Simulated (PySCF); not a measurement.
Correlation energy of C³⁺ (carbon, charge +3)

[He] 2s1, 2S determinant. Calculation: PySCF 2.14, in x2c-TZVPPall with one added diffuse shell each of s, p, d type (6s4p3d1f, 40 functions); scalar relativity by spin-free X2C-1e. Frozen: nothing; 3 electrons correlated.

```tsv
level	correlation energy (mhartree)
CCSD	-16.01
(T)	-0.01
CCSD(T)	-16.02
CCSDT	-16.02
```

Diagnostics: T1 = 0.00033, D1 = 0.0007, largest double amplitude 0.012.

Task: Is a single reference adequate?

Result: Yes: T1 lies below 0.03 and no double amplitude reaches 0.07.

This basis was not built for core-valence correlation, so the inner-shell part is incomplete.
